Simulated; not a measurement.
All-electron atom: the zinc ion Zn4+ in [Ne] 3s2 3p5.5 3d8 4d0.5 (fractional occupations, a model configuration).

Method: Dirac Kohn-Sham, BLYP, spin-unpolarised, spherical densities, finite nucleus; open shells fill j = l - 1/2 first; Fermi nuclear charge, rms radius 3.9283 fm; computed with a radial shooting solver on a logarithmic mesh with Libxc functionals.

Energy parts (eV):
| part | energy |
|---|---|
| total | -48691.109 |
| kinetic | 49604.905 |
| electron-nucleus | -115572.752 |
| Hartree | 19169.287 |
| exchange-correlation | -1892.550 |

Orbitals (lengths in bohr, moments of r in powers of bohr; <r^-3> diverges for s and p1/2; r(90%) holds 90 % of the orbital's charge):
orbital,occ.,eigenvalue (eV),<r^-3>,r(90%),small-component weight
1s1/2,2,-9603.756,-,0.0899,1.17e-02
2s1/2,2,-1235.105,-,0.350,2.24e-03
2p1/2,2,-1097.273,-,0.321,2.23e-03
2p3/2,4,-1073.363,770.4,0.326,2.19e-03
3s1/2,2,-201.8331,-,0.998,5.17e-04
3p1/2,2,-157.7335,-,1.05,4.73e-04
3p3/2,3.5,-154.4899,105.3,1.06,4.63e-04
3d3/2,4,-80.4041,11.87,1.25,3.57e-04
3d5/2,4,-79.9580,11.60,1.26,3.54e-04
4s1/2,0,-52.8099,-,2.63,9.95e-05
4p1/2,0,-42.4758,-,2.96,8.24e-05
4p3/2,0,-42.0663,13.41,2.99,8.14e-05
4d3/2,0.5,-27.2990,1.307,3.92,5.56e-05
4d5/2,0,-27.2498,1.285,3.93,5.55e-05

The highest occupied level is 4d3/2 at -27.299 eV. The configuration is held as typed, so some empty levels lie below it. The electron density at the nucleus is 2.509e+04 e/bohr^3. Summed over all electrons, <r^2> = 14.25 bohr^2, which gives a Langevin (diamagnetic) susceptibility term of -11.3 x 10^-6 cm^3/mol.

Timing: the run behind this took 0.15 s of wall time on one thread (processor not recorded).
